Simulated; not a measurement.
Q: Neutral seaborgium: order these configurations by energy. All-electron calculation, scalar-relativistic Kohn-Sham, LDA (Slater exchange, Perdew-Wang correlation), spin-polarised, spherical densities, finite nucleus; Fermi nuclear charge, rms radius of each element as measured or else 0.836 A^(1/3) + 0.57 fm. Program: a radial shooting solver on a logarithmic mesh with Libxc functionals. Open shells are filled with parallel spins first. [Rn] 5f14 6d3 7s2 7p1; [Rn] 5f14 6d4 7s1 7p1; [Rn] 5f14 6d4 7s2; [Rn] 5f14 6d5 7s1.

A: From the lowest, in eV above it: [Rn] 5f14 6d4 7s2 0.000; [Rn] 5f14 6d5 7s1 1.200; [Rn] 5f14 6d3 7s2 7p1 3.633; [Rn] 5f14 6d4 7s1 7p1 4.283.

Run times: 4 timed runs behind this took 0.47 to 6 s of wall time each, on one thread (processor not recorded).
